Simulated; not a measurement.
Input (B2PLYP/def2-TZVPD):

Input:
```yaml
crystal:
  periodic: [false, false, false]
  atoms:
    - {symbol: Sr, position_ang: [-0.00000000, -0.00000000, -0.80322820]}
    - {symbol: Cl, position_ang: [0.00000000, 0.00000000, 1.79545126]}
basis:
  gaussian:
    orbitals: def2-TZVPD
hamiltonian:
  xc: {name: B2PLYP}
total_charge: 1
magnetization: {spin_polarized: false}
correlation: {electrons: outside_noble_gas}
```

Output:

```
Functional definition: B2PLYP
integrals: 0.03 GiB planned
568 factors; integrals over basis functions are off by at most 6.4e-4 eV
mean field: 0.20 GiB planned
mean field evaluation 1: about -13340.0209 eV, gradient 4.8e1 eV
mean field evaluation 2: about -13340.0305 eV, gradient 4.8e1 eV
mean field evaluation 4: about -13346.2256 eV, gradient 5.5e0 eV
mean field evaluation 8: about -13346.3474 eV, gradient 5.0e-1 eV
mean field evaluation 16: about -13346.3481 eV, gradient 2.2e-5 eV
mean field -13346.34809410 eV, -490.4692459785 hartree, gradient 3.3e-6 eV, S^2 0.000000; 0 other end points of the search recorded, 0 dependent functions left out
9 core orbitals not correlated
reference -13346.34823593 eV, -490.4692511906 hartree; 4, 4 occupied and 66, 66 virtual orbitals, 568 factors
second order -6.72189979 eV of doubles, -0.00000000 eV of singles
Total energy: -13348.16314887 eV, -490.5359480111 hartree
```

This state (charge 1, singlet) is run at the relaxed geometry of the species with charge 0 and multiplicity 2.
